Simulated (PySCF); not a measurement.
**RaSe at PBE0**

Level: PBE0. PySCF, spin-free X2C with a Gaussian nucleus, basis sets Ra cc-pVTZ-X2C, Se cc-pVTZ-DK.

```json
{"state": "³Σ⁺ (triplet), unpaired electrons σ ↑↑, a second solution, started from another occupation", "bond length": "2.898 Å", "harmonic wavenumber": "156 cm⁻¹", "force constant": "0.850 mdyn/Å", "rotational constant Be": "0.03400 cm⁻¹", "anharmonicity ωexe": "0.335 cm⁻¹", "vibration–rotation constant αe": "0.000104 cm⁻¹", "energy of the minimum from ground-state Ra + Se": "-2.06 eV", "bond order (Mayer)": "0.95", "dipole moment (positive dipole means Ra(−)Se(+))": "-5.45 D"}
```

These are scalar-relativistic numbers at best; spin–orbit coupling would shift them, the dissociation energy most.
